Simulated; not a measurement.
The numbers below are computed, except where a source is named.
Species: the manganese ion Mn2+. Configuration: [Ne] 3s2 3p5.75 3d5 4f0.25 (fractional occupations, a model configuration).

Level of theory: scalar-relativistic Kohn-Sham, SCAN, spin-unpolarised, spherical densities, finite nucleus; meta-GGA in the generalised Kohn-Sham scheme; Fermi nuclear charge, rms radius 3.7057 fm (a radial shooting solver on a logarithmic mesh with Libxc functionals).

Energy parts (eV):
part                      energy
total                 -31485.386
kinetic                31834.520
electron-nucleus      -74672.868
Hartree                12759.289
exchange-correlation   -1406.327

Orbitals (lengths in bohr, moments of r in powers of bohr; <r^-3> diverges for s and p1/2; r(90%) holds 90 % of the orbital's charge):
orbital  occ.  eigenvalue (eV)      <r>    <r^-3>     <r^2>  r(90%)
1s          2        -6475.931  0.06092         -  0.004992   0.109
2s          2        -774.8818   0.2787         -   0.09177   0.432
2p          6        -658.3467   0.2468     419.5   0.07493   0.404
3s          2        -110.4079   0.8494         -    0.8312    1.27
3p       5.75         -77.6704   0.8996     51.17    0.9511    1.38
3d          5         -27.2809    1.113     4.356     1.584    1.90
4f       0.25          -4.8021    7.255  0.005956     58.29    10.4

The highest occupied level is 4f at -4.802 eV. Summed over all electrons, <r^2> = 30.26 bohr^2, which gives a Langevin (diamagnetic) susceptibility term of -24 x 10^-6 cm^3/mol. The density falls to 0.001 e/bohr^3 at r = 3.03 bohr. The electron density at the nucleus is 1.324e+04 e/bohr^3 (large components only).

Cost: the calculation behind this took 0.09 s (wall time) on one thread (processor not recorded).
